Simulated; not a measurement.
Nudged elastic band run: ClH6O3PTi

input.yaml

```yaml
crystal:
  periodic: [false, false, false]
  atoms:
    - { symbol: Ti, position_ang: [-0.217341, -0.624287, -0.028626] }
    - { symbol: Cl, position_ang: [-0.192924, -0.563487, 2.225569] }
    - { symbol: O, position_ang: [1.374256, -1.063627, -0.612658] }
    - { symbol: H, position_ang: [1.95803, -1.753528, -0.882361] }
    - { symbol: O, position_ang: [-0.639011, 0.961117, -0.65135] }
    - { symbol: H, position_ang: [-1.341383, 1.523249, -0.935352] }
    - { symbol: O, position_ang: [-1.401984, -1.806975, -0.501037] }
    - { symbol: H, position_ang: [-2.047203, -2.49264, -0.543096] }
    - { symbol: P, position_ang: [1.98584, 3.541512, 1.650718] }
    - { symbol: H, position_ang: [3.241132, 3.029874, 1.249659] }
    - { symbol: H, position_ang: [1.323661, 3.234402, 0.441204] }
    - { symbol: H, position_ang: [1.570225, 2.371391, 2.323429] }
basis:
  gaussian: { orbitals: def2-SVP }
hamiltonian:
  xc: hf
neb:
  order_check: false
  images: 7
  f_tol: 0.03
  max_iterations: 60
  final_atoms:
    - { symbol: Ti, position_ang: [0.29992743, 0.26857742, -0.54460841] }
    - { symbol: Cl, position_ang: [0.03400985, -0.72272514, 3.78970394] }
    - { symbol: O, position_ang: [1.61680479, -0.85131542, -0.84455005] }
    - { symbol: H, position_ang: [2.3081608, -1.31099344, -1.28985229] }
    - { symbol: O, position_ang: [-0.27812712, 1.12093076, -1.97175463] }
    - { symbol: H, position_ang: [-0.95255471, 1.5322522, -2.48533436] }
    - { symbol: O, position_ang: [-0.99537018, -0.36668077, 0.45610203] }
    - { symbol: H, position_ang: [-1.17255481, -0.84424818, 1.25290756] }
    - { symbol: P, position_ang: [1.31352533, 1.91556853, 1.05763253] }
    - { symbol: H, position_ang: [2.34279506, 2.40683707, 0.22363756] }
    - { symbol: H, position_ang: [0.40054872, 2.96981433, 0.82552626] }
    - { symbol: H, position_ang: [0.69613284, 0.23898361, 3.26668886] }
  initial_path:
    images:
      - { positions_ang: [[-0.217341, -0.624287, -0.028626], [-0.192924, -0.563487, 2.225569], [1.374256, -1.063627, -0.612658], [1.95803, -1.753528, -0.882361], [-0.639011, 0.961117, -0.65135], [-1.341383, 1.523249, -0.935352], [-1.401984, -1.806975, -0.501037], [-2.047203, -2.49264, -0.543096], [1.98584, 3.541512, 1.650718], [3.241132, 3.029874, 1.249659], [1.323661, 3.234402, 0.441204], [1.570225, 2.371391, 2.323429]] }
      - { positions_ang: [[-0.16518972, -0.46849823, -0.01757834], [-0.14614368, -0.40346479, 2.35278977], [1.48092766, -0.80981115, -0.61566823], [1.99399043, -1.56723201, -0.84032705], [-0.70140574, 1.11106721, -0.65546431], [-1.46858504, 1.47726364, -0.92222023], [-1.28614528, -1.74793159, -0.52033189], [-1.885371, -2.37120625, -0.35545564], [1.85259543, 3.19381166, 1.44066777], [3.06555676, 2.70113978, 1.34100146], [1.48109684, 3.1336643, 0.24821697], [1.39197135, 2.10819843, 2.28046872]] }
      - { positions_ang: [[-0.11303844, -0.31270945, -0.00653068], [-0.09936336, -0.24344259, 2.48001054], [1.58759933, -0.55599531, -0.61867847], [2.02995087, -1.38093602, -0.7982931], [-0.76380048, 1.26101743, -0.65957861], [-1.59578709, 1.43127828, -0.90908845], [-1.17030657, -1.68888817, -0.53962678], [-1.723539, -2.24977251, -0.16781528], [1.71935086, 2.84611132, 1.23061753], [2.88998152, 2.37240555, 1.43234392], [1.63853268, 3.0329266, 0.05522994], [1.21371769, 1.84500586, 2.23750844]] }
      - { positions_ang: [[-0.06088716, -0.15692068, 0.00451698], [-0.05258304, -0.08342038, 2.6072313], [1.69427099, -0.30217946, -0.6216887], [2.0659113, -1.19464002, -0.75625915], [-0.82619522, 1.41096764, -0.66369292], [-1.72298913, 1.38529292, -0.89595668], [-1.05446785, -1.62984476, -0.55892166], [-1.561707, -2.12833876, 0.01982507], [1.58610629, 2.49841098, 1.0205673], [2.71440628, 2.04367133, 1.52368639], [1.79596852, 2.9321889, -0.13775708], [1.03546404, 1.5818133, 2.19454816]] }
      - { positions_ang: [[-0.00873589, -0.0011319, 0.01556464], [-0.00580272, 0.07660182, 2.73445207], [1.80094266, -0.04836362, -0.62469894], [2.10187174, -1.00834403, -0.7142252], [-0.88858996, 1.56091785, -0.66780723], [-1.85019118, 1.33930756, -0.88282491], [-0.93862914, -1.57080135, -0.57821655], [-1.39987501, -2.00690502, 0.20746543], [1.45286172, 2.15071064, 0.81051707], [2.53883103, 1.71493711, 1.61502885], [1.95340436, 2.83145121, -0.33074411], [0.85721038, 1.31862073, 2.15158788]] }
      - { positions_ang: [[0.06842994, 0.06629543, -0.12447862], [0.00415042, -0.12322992, 2.99826504], [1.75490819, -0.24910157, -0.67966171], [2.153444, -1.08400638, -0.85813197], [-0.73597425, 1.45092108, -0.99379408], [-1.62578206, 1.38754372, -1.28345227], [-0.9528144, -1.2697712, -0.31963691], [-1.34304496, -1.71624081, 0.46882596], [1.41802762, 2.09192511, 0.87229593], [2.48982204, 1.8879121, 1.26718103], [1.56519045, 2.86604199, -0.04167652], [0.816941, 1.04871145, 2.43036313]] }
      - { positions_ang: [[0.14559577, 0.13372276, -0.26452189], [0.01410356, -0.32306166, 3.26207801], [1.70887373, -0.44983952, -0.73462449], [2.20501627, -1.15966873, -1.00203875], [-0.58335854, 1.34092431, -1.31978093], [-1.40137294, 1.43577988, -1.68407964], [-0.96699966, -0.96874106, -0.06105726], [-1.28621491, -1.4255766, 0.7301865], [1.38319352, 2.03313959, 0.9340748], [2.44081305, 2.06088709, 0.9193332], [1.17697654, 2.90063277, 0.24739107], [0.77667161, 0.77880217, 2.70913837]] }
      - { positions_ang: [[0.2227616, 0.20115009, -0.40456515], [0.0240567, -0.5228934, 3.52589097], [1.66283926, -0.65057747, -0.78958727], [2.25658854, -1.23533109, -1.14594552], [-0.43074283, 1.23092754, -1.64576778], [-1.17696383, 1.48401604, -2.084707], [-0.98118492, -0.66771091, 0.19752239], [-1.22938486, -1.13491239, 0.99154703], [1.34835943, 1.97435406, 0.99585366], [2.39180405, 2.23386208, 0.57148538], [0.78876263, 2.93522355, 0.53645867], [0.73640222, 0.50889289, 2.98791362]] }
      - { positions_ang: [[0.29992743, 0.26857742, -0.54460841], [0.03400985, -0.72272514, 3.78970394], [1.61680479, -0.85131542, -0.84455005], [2.3081608, -1.31099344, -1.28985229], [-0.27812712, 1.12093076, -1.97175463], [-0.95255471, 1.5322522, -2.48533436], [-0.99537018, -0.36668077, 0.45610203], [-1.17255481, -0.84424818, 1.25290756], [1.31352533, 1.91556853, 1.05763253], [2.34279506, 2.40683707, 0.22363756], [0.40054872, 2.96981433, 0.82552626], [0.69613284, 0.23898361, 3.26668886]] }
```

Launched with:

```bash
$ dft run input.yaml --threads 4 --pin off --max-ram 5120MiB --backend cpu --events-out ev --progress --plain --runs-dir out
```

Output, in part (warnings, iteration lines):

```
NEB end point (image 0): max|allowed force component| = 2.400e-2 eV/Å (the criterion of neb.relax_end_points is 1.000e-2)
NEB end point (image 8): max|allowed force component| = 1.480e-2 eV/Å (the criterion of neb.relax_end_points is 1.000e-2)
NEB iter   1: max|band force component| = 2.010e1 eV/Å  barrier→ = 8.1008 eV  barrier← = 6.7679 eV  Δτ_max = 0.2000 Å  (466 SCF iters)
NEB iter   2: max|band force component| = 6.777e0 eV/Å  barrier→ = 4.4086 eV  barrier← = 3.0757 eV  Δτ_max = 0.2000 Å  (333 SCF iters)
NEB iter   3: max|band force component| = 2.941e0 eV/Å  barrier→ = 3.4978 eV  barrier← = 2.1649 eV  Δτ_max = 0.2000 Å  (326 SCF iters)
NEB iter   4: max|band force component| = 1.147e0 eV/Å  barrier→ = 3.0911 eV  barrier← = 1.7583 eV  Δτ_max = 0.2000 Å  (308 SCF iters)
NEB iter   5: max|band force component| = 1.220e0 eV/Å  barrier→ = 2.8180 eV  barrier← = 1.4851 eV  Δτ_max = 0.1006 Å  (310 SCF iters)
NEB iter   6: max|band force component| = 7.252e-1 eV/Å  barrier→ = 2.6816 eV  barrier← = 1.3487 eV  Δτ_max = 0.1009 Å  (298 SCF iters)
NEB iter   7: max|band force component| = 5.646e-1 eV/Å  barrier→ = 2.5881 eV  barrier← = 1.2552 eV  Δτ_max = 0.1014 Å  (293 SCF iters)
NEB iter   8: max|band force component| = 6.586e-1 eV/Å  barrier→ = 2.4859 eV  barrier← = 1.1531 eV  Δτ_max = 0.0506 Å  (293 SCF iters)
NEB iter   9: max|band force component| = 8.362e-1 eV/Å  barrier→ = 2.3929 eV  barrier← = 1.0601 eV  Δτ_max = 0.0503 Å  (297 SCF iters)
NEB iter  10: max|band force component| = 9.350e-1 eV/Å  barrier→ = 2.3026 eV  barrier← = 0.9698 eV  Δτ_max = 0.0508 Å  (299 SCF iters)
NEB iter  11: max|band force component| = 1.091e0 eV/Å  barrier→ = 2.1911 eV  barrier← = 0.8583 eV  Δτ_max = 0.0501 Å  (298 SCF iters)
NEB iter  12: max|band force component| = 1.047e0 eV/Å  barrier→ = 2.0997 eV  barrier← = 0.7669 eV  Δτ_max = 0.1010 Å  (301 SCF iters)
NEB iter  13: max|band force component| = 7.030e-1 eV/Å  barrier→ = 1.8894 eV  barrier← = 0.5565 eV  Δτ_max = 0.1006 Å  (298 SCF iters)
NEB iter  14: max|band force component| = 1.022e0 eV/Å  barrier→ = 1.8447 eV  barrier← = 0.5118 eV  CI = image 4  Δτ_max = 0.2000 Å  (298 SCF iters)
NEB iter  15: max|band force component| = 1.052e0 eV/Å  barrier→ = 1.6542 eV  barrier← = 0.3214 eV  CI = image 4  Δτ_max = 0.2000 Å  (312 SCF iters)
NEB iter  16: max|band force component| = 1.670e0 eV/Å  barrier→ = 1.7281 eV  barrier← = 0.3952 eV  CI = image 5  Δτ_max = 0.2000 Å  (303 SCF iters)
NEB iter  17: max|band force component| = 1.273e0 eV/Å  barrier→ = 1.7613 eV  barrier← = 0.4285 eV  CI = image 5  Δτ_max = 0.2000 Å  (304 SCF iters)
NEB iter  18: max|band force component| = 1.078e0 eV/Å  barrier→ = 1.8358 eV  barrier← = 0.5030 eV  CI = image 4  Δτ_max = 0.1993 Å  (297 SCF iters)
NEB iter  19: max|band force component| = 1.208e0 eV/Å  barrier→ = 1.7307 eV  barrier← = 0.3978 eV  CI = image 4  Δτ_max = 0.2000 Å  (317 SCF iters)
NEB iter  20: max|band force component| = 1.622e0 eV/Å  barrier→ = 1.6597 eV  barrier← = 0.3268 eV  CI = image 5  Δτ_max = 0.2000 Å  (297 SCF iters)
NEB iter  21: max|band force component| = 1.015e0 eV/Å  barrier→ = 1.7551 eV  barrier← = 0.4222 eV  CI = image 4  Δτ_max = 0.1978 Å  (302 SCF iters)
NEB iter  22: max|band force component| = 1.213e0 eV/Å  barrier→ = 1.7220 eV  barrier← = 0.3891 eV  CI = image 5  Δτ_max = 0.2000 Å  (309 SCF iters)
NEB iter  23: max|band force component| = 1.217e0 eV/Å  barrier→ = 1.8090 eV  barrier← = 0.4762 eV  CI = image 5  Δτ_max = 0.2000 Å  (303 SCF iters)
NEB iter  24: max|band force component| = 1.152e0 eV/Å  barrier→ = 2.0285 eV  barrier← = 0.6956 eV  CI = image 5  Δτ_max = 0.2000 Å  (298 SCF iters)
NEB iter  25: max|band force component| = 1.331e0 eV/Å  barrier→ = 2.0548 eV  barrier← = 0.7219 eV  CI = image 5  Δτ_max = 0.1993 Å  (307 SCF iters)
NEB iter  26: max|band force component| = 1.459e0 eV/Å  barrier→ = 2.1509 eV  barrier← = 0.8180 eV  CI = image 5  Δτ_max = 0.2000 Å  (310 SCF iters)
NEB iter  27: max|band force component| = 1.348e0 eV/Å  barrier→ = 2.1334 eV  barrier← = 0.8005 eV  CI = image 5  Δτ_max = 0.2000 Å  (295 SCF iters)
NEB iter  28: max|band force component| = 1.113e0 eV/Å  barrier→ = 2.1648 eV  barrier← = 0.8319 eV  CI = image 5  Δτ_max = 0.2000 Å  (311 SCF iters)
NEB iter  29: max|band force component| = 6.184e-1 eV/Å  barrier→ = 2.2536 eV  barrier← = 0.9208 eV  CI = image 5  Δτ_max = 0.1971 Å  (299 SCF iters)
NEB iter  30: max|band force component| = 4.985e-1 eV/Å  barrier→ = 2.2210 eV  barrier← = 0.8881 eV  CI = image 5  Δτ_max = 0.1987 Å  (302 SCF iters)
NEB iter  31: max|band force component| = 5.386e-1 eV/Å  barrier→ = 2.1843 eV  barrier← = 0.8514 eV  CI = image 5  Δτ_max = 0.1002 Å  (298 SCF iters)
NEB iter  32: max|band force component| = 4.532e-1 eV/Å  barrier→ = 2.1673 eV  barrier← = 0.8345 eV  CI = image 5  Δτ_max = 0.1003 Å  (299 SCF iters)
NEB iter  33: max|band force component| = 3.982e-1 eV/Å  barrier→ = 2.1580 eV  barrier← = 0.8251 eV  CI = image 5  Δτ_max = 0.0989 Å  (297 SCF iters)
NEB iter  34: max|band force component| = 3.258e-1 eV/Å  barrier→ = 2.1517 eV  barrier← = 0.8188 eV  CI = image 5  Δτ_max = 0.0500 Å  (303 SCF iters)
NEB iter  35: max|band force component| = 2.512e-1 eV/Å  barrier→ = 2.1475 eV  barrier← = 0.8146 eV  CI = image 5  Δτ_max = 0.0500 Å  (304 SCF iters)
NEB iter  36: max|band force component| = 2.132e-1 eV/Å  barrier→ = 2.1439 eV  barrier← = 0.8111 eV  CI = image 5  Δτ_max = 0.0497 Å  (301 SCF iters)
NEB iter  37: max|band force component| = 1.513e-1 eV/Å  barrier→ = 2.1402 eV  barrier← = 0.8074 eV  CI = image 5  Δτ_max = 0.0500 Å  (300 SCF iters)
NEB iter  38: max|band force component| = 2.218e-1 eV/Å  barrier→ = 2.1359 eV  barrier← = 0.8031 eV  CI = image 5  Δτ_max = 0.0249 Å  (298 SCF iters)
NEB iter  39: max|band force component| = 1.683e-1 eV/Å  barrier→ = 2.1330 eV  barrier← = 0.8001 eV  CI = image 5  Δτ_max = 0.0498 Å  (304 SCF iters)
NEB iter  40: max|band force component| = 1.454e-1 eV/Å  barrier→ = 2.1271 eV  barrier← = 0.7943 eV  CI = image 5  Δτ_max = 0.0497 Å  (298 SCF iters)
NEB iter  41: max|band force component| = 1.240e-1 eV/Å  barrier→ = 2.1228 eV  barrier← = 0.7900 eV  CI = image 5  Δτ_max = 0.0498 Å  (301 SCF iters)
NEB iter  42: max|band force component| = 2.245e-1 eV/Å  barrier→ = 2.1195 eV  barrier← = 0.7867 eV  CI = image 5  Δτ_max = 0.0251 Å  (300 SCF iters)
NEB iter  43: max|band force component| = 9.348e-2 eV/Å  barrier→ = 2.1181 eV  barrier← = 0.7853 eV  CI = image 5  Δτ_max = 0.0494 Å  (304 SCF iters)
NEB iter  44: max|band force component| = 7.006e-2 eV/Å  barrier→ = 2.1169 eV  barrier← = 0.7840 eV  CI = image 5  Δτ_max = 0.0498 Å  (300 SCF iters)
NEB iter  45: max|band force component| = 1.051e-1 eV/Å  barrier→ = 2.1163 eV  barrier← = 0.7834 eV  CI = image 5  Δτ_max = 0.0247 Å  (303 SCF iters)
NEB iter  46: max|band force component| = 7.957e-2 eV/Å  barrier→ = 2.1161 eV  barrier← = 0.7833 eV  CI = image 5  Δτ_max = 0.0248 Å  (300 SCF iters)
NEB iter  47: max|band force component| = 8.314e-2 eV/Å  barrier→ = 2.1161 eV  barrier← = 0.7832 eV  CI = image 5  Δτ_max = 0.0124 Å  (306 SCF iters)
NEB iter  48: max|band force component| = 4.119e-2 eV/Å  barrier→ = 2.1160 eV  barrier← = 0.7831 eV  CI = image 5  Δτ_max = 0.0124 Å  (308 SCF iters)
NEB iter  49: max|band force component| = 4.645e-2 eV/Å  barrier→ = 2.1159 eV  barrier← = 0.7831 eV  CI = image 5  Δτ_max = 0.0124 Å  (306 SCF iters)
NEB iter  50: max|band force component| = 4.860e-2 eV/Å  barrier→ = 2.1159 eV  barrier← = 0.7830 eV  CI = image 5  Δτ_max = 0.0124 Å  (306 SCF iters)
NEB iter  51: max|band force component| = 5.028e-2 eV/Å  barrier→ = 2.1159 eV  barrier← = 0.7830 eV  CI = image 5  Δτ_max = 0.0124 Å  (308 SCF iters)
NEB iter  52: max|band force component| = 5.547e-2 eV/Å  barrier→ = 2.1158 eV  barrier← = 0.7829 eV  CI = image 5  Δτ_max = 0.0062 Å  (307 SCF iters)
NEB iter  53: max|band force component| = 5.544e-2 eV/Å  barrier→ = 2.1157 eV  barrier← = 0.7828 eV  CI = image 5  Δτ_max = 0.0062 Å  (310 SCF iters)
NEB iter  54: max|band force component| = 5.489e-2 eV/Å  barrier→ = 2.1155 eV  barrier← = 0.7827 eV  CI = image 5  Δτ_max = 0.0062 Å  (310 SCF iters)
NEB iter  55: max|band force component| = 5.437e-2 eV/Å  barrier→ = 2.1155 eV  barrier← = 0.7826 eV  CI = image 5  Δτ_max = 0.0124 Å  (311 SCF iters)
NEB iter  56: max|band force component| = 5.179e-2 eV/Å  barrier→ = 2.1154 eV  barrier← = 0.7825 eV  CI = image 5  Δτ_max = 0.0124 Å  (307 SCF iters)
NEB iter  57: max|band force component| = 5.054e-2 eV/Å  barrier→ = 2.1154 eV  barrier← = 0.7825 eV  CI = image 5  Δτ_max = 0.0124 Å  (308 SCF iters)
NEB iter  58: max|band force component| = 5.098e-2 eV/Å  barrier→ = 2.1153 eV  barrier← = 0.7825 eV  CI = image 5  Δτ_max = 0.0124 Å  (310 SCF iters)
NEB iter  59: max|band force component| = 5.216e-2 eV/Å  barrier→ = 2.1153 eV  barrier← = 0.7824 eV  CI = image 5  Δτ_max = 0.0124 Å  (309 SCF iters)
NEB iter  60: max|band force component| = 5.290e-2 eV/Å  barrier→ = 2.1153 eV  barrier← = 0.7824 eV  CI = image 5  Δτ_max = 0.0124 Å  (310 SCF iters)
Error: NEB band did not converge after 60 iterations: max|band force component| = 5.29e-2 eV/Å (threshold 3.0e-2); raise `neb.max_iterations` in a new run, which can start from the last band evaluated (`neb.initial_path`, with `crystal.atoms` and `neb.final_atoms` set to its first and last images), …
```

It did not converge within its limit. The band didn't meet its force threshold, so its energies are provisional: the largest band force was still 0.05 eV/Å, and over the last iterations the top stayed at 2.12 eV. Neighbouring images lie up to 2.2 Å apart, so the band is torn or far too coarse. The orbitals stay closed-shell, which can raise the energy where a bond breaks towards radicals; this wasn't checked here.

Final band (atoms are numbered from 1 in the order of the input):

```tsv
image	path coordinate (Å)	energy (eV)	Ti1–Cl2 (Å)	P9–H12 (Å)	Ti1–P9 (Å)
0	0.00	0.00	2.26	1.41	5.00
1	2.08	0.00	2.26	1.41	4.93
2	4.17	-0.01	2.26	1.41	5.10
3	6.25	0.24	2.26	1.41	4.44
4	8.33	0.76	2.50	1.39	2.72
5	10.41	2.12	3.61	1.63	2.56
6	12.64	1.34	4.35	2.79	2.51
7	14.87	1.37	4.60	2.80	2.53
8	17.10	1.33	4.45	2.84	2.51
```

Run time: 15 min on 4 threads of Arm Neoverse V1, with other jobs on the host, peak memory 0.44 GiB.
